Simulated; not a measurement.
Values are calculated unless marked as measured or tabulated.
Correlation energies from several functionals, in hartree. Species: P3+ [Ne] 3s2; Am+ [Rn] 5f7 7s1; Th60+ [Ar] 3d10 4s2. Code: a radial shooting solver on a logarithmic mesh with Libxc functionals. Model: non-relativistic Kohn-Sham, LDA (Slater exchange, Perdew-Wang correlation), spin-polarised, spherical densities, point nucleus. Every spin shell is full or empty, so the densities are truly spherical. Functionals are evaluated on that one density, not self-consistently.

functional       P3+      Am+    Th60+
PW92         -1.0000  -9.9796  -3.9906
PZ          -0.99798  -9.9831  -4.0067
Wigner      -0.62903  -4.9854  -1.6731
Chachiyo    -0.98282  -9.8690  -3.9701
LYP         -0.51035  -5.1321  -1.7184
PW91        -0.49081  -6.3721  -2.0201
AM05        -0.90083  -9.4389  -3.7075
revTPSS     -0.45729  -5.9896  -1.7614
SCAN        -0.44735  -6.0148  -1.7760
r2SCAN      -0.45140  -6.0262  -1.7826
Tao-Mo      -0.40128  -5.8336  -1.6884

Timing: 3 timed runs behind this took 0.1 to 0.31 s of wall time each, on one thread (processor not recorded).
